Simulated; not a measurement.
## Nudged elastic band run: ClGaH5N

input.yaml

```yaml
crystal:
  periodic: [false, false, false]
  atoms:
    - { symbol: Ga, position_ang: [0.025953, 0.035652, -0.067306] }
    - { symbol: H, position_ang: [0.112553, -0.317076, 1.484153] }
    - { symbol: "N", position_ang: [1.578534, -0.154783, -0.944453] }
    - { symbol: H, position_ang: [2.472873, -0.320156, -0.476291] }
    - { symbol: H, position_ang: [1.692053, 0.09, -1.931349] }
    - { symbol: H, position_ang: [-1.310644, 0.267814, -0.822128] }
    - { symbol: Cl, position_ang: [0.058477, 2.530207, 1.400986] }
    - { symbol: H, position_ang: [0.103103, 1.261043, 1.825389] }
basis:
  gaussian: { orbitals: def2-SVP }
hamiltonian:
  xc: lda
neb:
  order_check: false
  images: 7
  f_tol: 0.03
  max_iterations: 60
  final_atoms:
    - { symbol: Ga, position_ang: [0.02132107, 0.65517872, -0.36178018] }
    - { symbol: H, position_ang: [0.07041116, -0.25469318, 2.10134825] }
    - { symbol: "N", position_ang: [1.59153529, 0.08055303, -0.98880506] }
    - { symbol: H, position_ang: [1.74591081, -0.83585984, -1.4145761] }
    - { symbol: H, position_ang: [2.4438551, 0.64205321, -0.9141499] }
    - { symbol: H, position_ang: [-1.33710563, -0.07898076, -0.45166227] }
    - { symbol: Cl, position_ang: [0.13005473, 2.65125281, 0.42398477] }
    - { symbol: H, position_ang: [0.06691947, 0.533197, 2.0746415] }
  initial_path:
    images:
      - { positions_ang: [[0.025953, 0.035652, -0.067306], [0.112553, -0.317076, 1.484153], [1.578534, -0.154783, -0.944453], [2.472873, -0.320156, -0.476291], [1.692053, 0.09, -1.931349], [-1.310644, 0.267814, -0.822128], [0.058477, 2.530207, 1.400986], [0.103103, 1.261043, 1.825389]] }
      - { positions_ang: [[0.01811829, 0.02832512, -0.04800872], [0.08692777, -0.23037463, 1.59553441], [1.59842199, -0.12238157, -0.95039285], [2.38261655, -0.47799963, -0.66031931], [1.79850735, 0.28846608, -1.76381485], [-1.32577305, 0.2040765, -0.80767027], [0.07962891, 2.5031818, 1.24580154], [0.09445419, 1.19940735, 1.85787104]] }
      - { positions_ang: [[0.01028358, 0.02099823, -0.02871143], [0.06130255, -0.14367327, 1.70691582], [1.61830998, -0.08998015, -0.9563327], [2.2923601, -0.63584326, -0.84434762], [1.90496169, 0.48693215, -1.5962807], [-1.34090211, 0.14033899, -0.79321254], [0.10078083, 2.4761566, 1.09061709], [0.08580538, 1.13777169, 1.89035308]] }
      - { positions_ang: [[0.00244887, 0.01367135, -0.00941415], [0.03567732, -0.0569719, 1.81829724], [1.63819797, -0.05757872, -0.96227255], [2.20210365, -0.79368689, -1.02837592], [2.01141604, 0.68539823, -1.42874654], [-1.35603116, 0.07660149, -0.77875482], [0.12193274, 2.4491314, 0.93543263], [0.07715658, 1.07613604, 1.92283512]] }
      - { positions_ang: [[-0.00538584, 0.00634447, 0.00988314], [0.01005209, 0.02972947, 1.92967865], [1.65808596, -0.02517729, -0.96821241], [2.11184719, -0.95153052, -1.21240423], [2.11787039, 0.8838643, -1.26121239], [-1.37116022, 0.01286399, -0.76429709], [0.14308466, 2.4221062, 0.78024817], [0.06850777, 1.01450039, 1.95531716]] }
      - { positions_ang: [[0.00129088, 0.16855303, -0.08303269], [0.02514186, -0.04137619, 1.97259605], [1.64144829, 0.00125529, -0.97336057], [2.0203631, -0.92261285, -1.2629472], [2.19936657, 0.82341153, -1.17444677], [-1.36264657, -0.0100972, -0.68613838], [0.13982718, 2.47939286, 0.69118232], [0.06811069, 0.89417454, 1.98514824]] }
      - { positions_ang: [[0.00796761, 0.33076159, -0.17594852], [0.04023163, -0.11248186, 2.01551345], [1.62481062, 0.02768787, -0.97850873], [1.928879, -0.89369518, -1.31349017], [2.28086274, 0.76295876, -1.08768115], [-1.35413292, -0.03305839, -0.60797968], [0.1365697, 2.53667951, 0.60211647], [0.06771362, 0.7738487, 2.01497933]] }
      - { positions_ang: [[0.01464434, 0.49297015, -0.26886435], [0.0553214, -0.18358752, 2.05843085], [1.60817296, 0.05412045, -0.98365689], [1.83739491, -0.86477751, -1.36403313], [2.36235892, 0.70250598, -1.00091552], [-1.34561928, -0.05601957, -0.52982098], [0.13331221, 2.59396616, 0.51305062], [0.06731654, 0.65352285, 2.04481041]] }
      - { positions_ang: [[0.02132107, 0.65517872, -0.36178018], [0.07041116, -0.25469318, 2.10134825], [1.59153529, 0.08055303, -0.98880506], [1.74591081, -0.83585984, -1.4145761], [2.4438551, 0.64205321, -0.9141499], [-1.33710563, -0.07898076, -0.45166227], [0.13005473, 2.65125281, 0.42398477], [0.06691947, 0.533197, 2.0746415]] }
```

Launched with:

```bash
$ dft run input.yaml --threads 2 --pin off --max-ram 3072MiB --backend cpu --events-out ev --progress --plain --runs-dir out
```

Output, in part (warnings, iteration lines, the closing report on the highest movable image, with atoms numbered from 0):

```
NEB end point (image 0): max|allowed force component| = 2.289e-2 eV/Å (the criterion of neb.relax_end_points is 1.000e-2)
NEB end point (image 8): max|allowed force component| = 1.920e-2 eV/Å (the criterion of neb.relax_end_points is 1.000e-2)
NEB iter   1: max|band force component| = 1.039e1 eV/Å  barrier→ = 1.7001 eV  barrier← = 2.5271 eV  Δτ_max = 0.2000 Å  (243 SCF iters)
NEB iter   2: max|band force component| = 1.566e0 eV/Å  barrier→ = 0.3565 eV  barrier← = 1.1834 eV  Δτ_max = 0.2000 Å  (224 SCF iters)
NEB iter   3: max|band force component| = 1.041e0 eV/Å  barrier→ = 0.2365 eV  barrier← = 1.0634 eV  Δτ_max = 0.1999 Å  (206 SCF iters)
NEB iter   4: max|band force component| = 7.246e-1 eV/Å  barrier→ = 0.1807 eV  barrier← = 1.0077 eV  Δτ_max = 0.2000 Å  (188 SCF iters)
NEB iter   5: max|band force component| = 1.284e0 eV/Å  barrier→ = 0.1743 eV  barrier← = 1.0012 eV  Δτ_max = 0.1003 Å  (201 SCF iters)
NEB iter   6: max|band force component| = 4.259e-1 eV/Å  barrier→ = 0.1716 eV  barrier← = 0.9986 eV  CI = image 2  Δτ_max = 0.1996 Å  (195 SCF iters)
NEB iter   7: max|band force component| = 6.726e-1 eV/Å  barrier→ = 0.1311 eV  barrier← = 0.9581 eV  CI = image 2  Δτ_max = 0.1000 Å  (199 SCF iters)
NEB iter   8: max|band force component| = 3.379e-1 eV/Å  barrier→ = 0.1161 eV  barrier← = 0.9431 eV  CI = image 2  Δτ_max = 0.1978 Å  (192 SCF iters)
NEB iter   9: max|band force component| = 3.286e-1 eV/Å  barrier→ = 0.1006 eV  barrier← = 0.9275 eV  CI = image 2  Δτ_max = 0.1966 Å  (198 SCF iters)
NEB iter  10: max|band force component| = 5.036e-1 eV/Å  barrier→ = 0.0977 eV  barrier← = 0.9247 eV  CI = image 2  Δτ_max = 0.0995 Å  (194 SCF iters)
NEB iter  11: max|band force component| = 4.123e-1 eV/Å  barrier→ = 0.0967 eV  barrier← = 0.9237 eV  CI = image 2  Δτ_max = 0.0912 Å  (193 SCF iters)
NEB iter  12: max|band force component| = 8.822e-2 eV/Å  barrier→ = 0.0963 eV  barrier← = 0.9233 eV  CI = image 2  Δτ_max = 0.0568 Å  (192 SCF iters)
NEB iter  13: max|band force component| = 5.730e-2 eV/Å  barrier→ = 0.0961 eV  barrier← = 0.9231 eV  CI = image 2  Δτ_max = 0.0798 Å  (192 SCF iters)
NEB iter  14: max|band force component| = 6.677e-2 eV/Å  barrier→ = 0.0960 eV  barrier← = 0.9230 eV  CI = image 2  Δτ_max = 0.0403 Å  (183 SCF iters)
NEB iter  15: max|band force component| = 3.746e-2 eV/Å  barrier→ = 0.0960 eV  barrier← = 0.9230 eV  CI = image 2  Δτ_max = 0.0401 Å  (181 SCF iters)
NEB iter  16: max|band force component| = 3.182e-2 eV/Å  barrier→ = 0.0960 eV  barrier← = 0.9230 eV  CI = image 2  Δτ_max = 0.0402 Å  (178 SCF iters)
NEB iter  17: max|band force component| = 3.110e-2 eV/Å  barrier→ = 0.0960 eV  barrier← = 0.9230 eV  CI = image 2  Δτ_max = 0.0201 Å  (174 SCF iters)
NEB iter  18: max|band force component| = 2.492e-2 eV/Å  barrier→ = 0.0960 eV  barrier← = 0.9230 eV  CI = image 2  Δτ_max = 0.0000 Å  (360 SCF iters)
Total energy: -66324.04279162 eV, -2437.3636165410 hartree
Atom 0 at     0.007029     0.261505    -0.111798 Å, force    -0.000199     0.000100     0.000237 eV/Å
Atom 1 at     0.076217    -0.222896     1.507511 Å, force    -0.000238     0.000098    -0.000203 eV/Å
Atom 2 at     1.567820    -0.156185    -0.902094 Å, force     0.000282    -0.000081     0.000112 eV/Å
Atom 3 at     2.443603    -0.118775    -0.372708 Å, force    -0.000009    -0.000088     0.000078 eV/Å
Atom 4 at     1.720741     0.088225    -1.885020 Å, force    -0.000098     0.000062    -0.000196 eV/Å
Atom 5 at    -1.410514     0.279962    -0.726867 Å, force     0.000110    -0.000014     0.000094 eV/Å
Atom 6 at     0.184048     2.367084     1.276317 Å, force    -0.000218     0.000321    -0.000070 eV/Å
Atom 7 at     0.143959     0.893780     1.683661 Å, force     0.000370    -0.000398    -0.000052 eV/Å
Dipole moment:     0.230575    -0.166111    -0.163139 e Å
```

The run converged. The profile has 2 maxima (images 2, 6) with wells between them (image 4): this band takes more than one step, which may be the mechanism or a detour left from its start path. A vibrational analysis at the climbing image gives one clearly imaginary mode, 420i cm⁻¹: a first-order saddle point. The orbitals stay closed-shell, which can raise the energy where a bond breaks towards radicals; this wasn't checked here.

Final band (atoms are numbered from 1 in the order of the input):

| image | path coordinate (Å) | energy (eV) | Ga1–H2 (Å) | Cl7–H8 (Å) | Ga1–Cl7 (Å) |
| --- | --- | --- | --- | --- | --- |
| 0 | 0.00 | 0.000 | 1.59 | 1.34 | 2.89 |
| 1 | 0.31 | 0.026 | 1.62 | 1.38 | 2.74 |
| 2 | 0.63 | 0.096 | 1.69 | 1.53 | 2.53 |
| 3 | 1.46 | -0.589 | 2.13 | 2.25 | 2.20 |
| 4 | 2.28 | -0.702 | 2.33 | 3.03 | 2.15 |
| 5 | 3.11 | -0.547 | 2.25 | 2.69 | 2.17 |
| 6 | 3.93 | -0.499 | 2.32 | 2.81 | 2.16 |
| 7 | 4.75 | -0.712 | 2.42 | 2.88 | 2.15 |
| 8 | 5.58 | -0.827 | 2.63 | 2.69 | 2.15 |

Run time: 2.9 min on 2 threads of Arm Neoverse N1, with other jobs on the host, peak memory 0.13 GiB.
